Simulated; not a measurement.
Isolated molecules relaxed with PBE0-D4/def2-TZVP; ΔE leaves out vibrations. CBS: MP2 limit from def2 TZ/QZ plus the TZ coupled-cluster correction, frozen cores. This one scheme is used for every species. DFT in def2-TZVPP. B3LYP here is the variant with VWN-RPA as its local correlation; programs differ in this. def2 core potentials past Kr. For I, Zr outer-core shells are correlated without core-valence functions, which leaves a few kJ/mol of doubt a bond. Each species was taken in one conformer, which may not be the lowest.

`C[O][Zr]([NH2])([OH])[F]` + HI → `C[O][Zr]([NH2])([F])[I]` + H₂O  (ligand exchange at a Zr–O bond)

`C[O][Zr]([NH2])([OH])[F]`:

Cartesian coordinates in Å:
```
C -0.079 0.197 2.350
O -0.215 0.014 0.980
Zr -0.401 -0.330 -0.892
N 0.454 1.219 -1.903
O 0.440 -1.945 -1.517
F -2.294 -0.392 -1.261
H 0.540 1.076 2.559
H 0.395 -0.675 2.813
H -1.058 0.345 2.816
H 0.437 2.192 -1.634
H 0.985 1.128 -2.758
H 0.795 -2.828 -1.554
```

HI:

Z-matrix (Å, degrees):
```
I
H 1 1.610
```

`C[O][Zr]([NH2])([F])[I]`:

```xyz
11

C    -0.747   -0.391   -2.045
O    -0.221    0.000   -0.814
Zr    0.444    0.779    0.772
N     0.803   -0.741    2.042
F     2.059    1.767    0.525
I    -1.498    2.436    1.813
H    -0.134   -0.002   -2.863
H    -1.766   -0.010   -2.155
H    -0.770   -1.482   -2.111
H     1.392   -0.677    2.863
H     0.437   -1.681    1.974
```

H₂O:

Z-matrix (Å, degrees):
```
O
H 1 0.960
H 1 0.960 2 105.1
```

```csv
level,ΔE (kcal/mol)
B3LYP-D4,-8.1
ωB97X-V,-7.7
```

(1) What does CCSD(T)/CBS give? (Estimate.)

Largest T1 diagnostic among the species: 0.016.

Answers

(1) Computed: -10.5 kcal/mol. The listed levels differ from it by 2.4, 2.8 kcal/mol.

The D4 term adds −1.2 kcal/mol with B3LYP and −0.7 kcal/mol with PBE0; it sums over pairs of atoms, weighted by their polarisabilities, and B3LYP, whose exchange is more repulsive, gets the larger term. From PBE to PBE0 (25 % exact exchange), in def2-TZVPP and without D4, ΔE moves by −1.3 kcal/mol.

CCSD(T)/CBS has its own doubt, a few kJ/mol and more with outer-core shells, so smaller differences from it don't rank the levels.

Wall times of runs on species here (2 to 12 atoms): B3LYP-D4/def2-TZVPP single point (4 runs), 0.25 to 12 s each on 2 threads, plus one NVIDIA H100 GPU for one of the runs; wB97X-V/def2-TZVPP single point (4 runs), 0.5 to 19 s each on 2 threads, plus one NVIDIA H100 GPU for one of the runs; PBE0-D4/def2-TZVP vibrational analysis (3 runs), 0.8 s to 2.6 min each on 2 threads, plus one NVIDIA H100 GPU for one of the runs; PBE0-D4/def2-TZVP relaxation (4 runs), 0.8 s to 2.6 min each on 2 threads, plus one NVIDIA H100 GPU for 2 of the runs. The processor was AMD EPYC 7R13 (where recorded). Some hosts and some GPUs were shared with other jobs. The program was a development build.
